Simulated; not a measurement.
Results of a calculation; reference values are marked as such.
All-electron atom: Ga19+ in [Ne] 3s1.75 3p0.25 (fractional occupations, a model configuration).

Code: a radial shooting solver on a logarithmic mesh with Libxc functionals. Model: scalar-relativistic Kohn-Sham, Wu-Cohen GGA, spin-polarised, spherical densities, finite nucleus; open shells are filled with parallel spins first; Fermi nuclear charge, rms radius 3.9973 fm.

Energy parts (hartree):
part                       energy
total                 -1741.11386
kinetic                1774.51152
electron-nucleus      -3803.47422
Hartree                 339.77038
exchange-correlation    -51.92153

Orbitals (lengths in bohr, moments of r in powers of bohr; r(90%) holds 90 % of the orbital's charge):
\begin{tabular}{lrrrrrr}
orbital & occ. & eigenvalue (hartree) & r(90%) & <r> & <r^4> & <r^2> \\ \hline
1s up & 1 & -404.2895 & 0.0868 & 0.04860 & 0.00002596 & 0.003177 \\
1s down & 1 & -404.2678 & 0.0868 & 0.04860 & 0.00002596 & 0.003177 \\
2s up & 1 & -73.56115 & 0.331 & 0.2148 & 0.005022 & 0.05425 \\
2s down & 1 & -73.53673 & 0.331 & 0.2147 & 0.005011 & 0.05421 \\
2p up & 3 & -67.82122 & 0.305 & 0.1874 & 0.003621 & 0.04285 \\
2p down & 3 & -67.79577 & 0.305 & 0.1874 & 0.003613 & 0.04282 \\
3s up & 1 & -27.50820 & 0.782 & 0.5394 & 0.1595 & 0.3304 \\
3s down & 0.75 & -27.38886 & 0.783 & 0.5397 & 0.1601 & 0.3309 \\
3p up & 0.25 & -25.71548 & 0.780 & 0.5276 & 0.1552 & 0.3203 \\
3p down & 0 & -25.59881 & 0.780 & 0.5279 & 0.1558 & 0.3208 \\
3d up & 0 & -23.23690 & 0.728 & 0.4772 & 0.1146 & 0.2629 \\
3d down & 0 & -23.13627 & 0.728 & 0.4768 & 0.1146 & 0.2626 \\
4s up & 0 & -14.18720 & 1.43 & 1.020 & 1.876 & 1.170 \\
4s down & 0 & -14.14174 & 1.44 & 1.022 & 1.889 & 1.174 \\
4p up & 0 & -13.46803 & 1.45 & 1.024 & 1.958 & 1.187 \\
4p down & 0 & -13.42400 & 1.46 & 1.026 & 1.973 & 1.191 \\
4f up & 0 & -12.04583 & 1.28 & 0.8820 & 1.116 & 0.8674 \\
4f down & 0 & -11.97059 & 1.29 & 0.8867 & 1.139 & 0.8765 \\
\end{tabular}

The highest occupied level is 3p up at -699.75 eV. The electron density at the nucleus is 2.873e+04 e/bohr^3 (large components only). The spin density at the nucleus is 74.51 e/bohr^3 (1s 0.06, 2s -0.32, 3s 74.77).

The run behind this needed 0.11 s (wall time) on one thread (processor not recorded).
